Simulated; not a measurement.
Reactions of `C[O][Sb]([F])[SiH3]`.

Computed with an electronic-structure code on PBE0-D4/def2-TZVP structures; ΔE is electronic, products minus reactants. CCSD(T)/CBS is the MP2 limit (def2-TZVPP, def2-QZVPP) plus CCSD(T) − MP2 in def2-TZVPP, frozen cores. This one scheme is used for every species, atoms too. For atomizations the MP2-based limit and the directly extrapolated one differ by several kJ/mol either way, and by 10 to 25 for some Ge, Se and Sn compounds, so smaller differences from it don't rank the levels. DFT in def2-TZVPP. B3LYP here is the variant with VWN-RPA as its local correlation; programs differ in this. No spin–orbit coupling; open shells (•) take unrestricted orbitals. Spin–orbit coupling would lower the free atoms: a little for C, F, O, Si. def2 core potentials past Kr. For Sb outer-core shells are correlated without core-valence functions, so the limit isn't a true one: a few kJ/mol of doubt a bond, and 10 to 20 or more in all where bonds break to atoms. Each species was taken in one conformer, which may not be the lowest.

```json
{"reaction": "`C[O][Sb]([F])[SiH3]` + `N[Si](N)(O)O` → `N[Si](N)(O)O[SiH3]` + `C[O][SbH][F]`", "CCSD(T)/CBS(def2) (kcal/mol)": "?"}
{"reaction": "`C[O][Sb]([F])[SiH3]` + H–F → `[F][Sb]([F])[SiH3]` + CH₃OH", "CCSD(T)/CBS(def2) (kcal/mol)": "-4.8"}
{"reaction": "`C[O][Sb]([F])[SiH3]` → `C[O][Sb][F]`• + `[SiH3]`•", "CCSD(T)/CBS(def2) (kcal/mol)": "57.4"}
{"reaction": "`C[O][Sb]([F])[SiH3]` → C• + F• + 6 H• + O• + Sb• + Si•", "CCSD(T)/CBS(def2) (kcal/mol)": "856.7"}
```

Problem. Fill in the missing values. (An estimate is asked.)

Solution. Computed: `C[O][Sb]([F])[SiH3]` + `N[Si](N)(O)O` → `N[Si](N)(O)O[SiH3]` + `C[O][SbH][F]`: -21.1 kcal/mol.

Largest T1 diagnostic: 0.017, for `C[O][Sb][F]`•.

Wall times of runs on species here (2 to 14 atoms): PBE0-D4/def2-TZVPP single point (9 runs), 0.15 to 2.7 s each on 2 to 4 threads, plus one NVIDIA H100 GPU for one of the runs; PBE0-D4/def2-TZVP vibrational analysis (8 runs), 1.2 s to 3 min each on 2 to 4 threads. They ran on various AMD EPYC, Arm Neoverse and Intel Xeon processors (where recorded). Some hosts and some GPUs were shared, so the times are rough. The program was a development build.
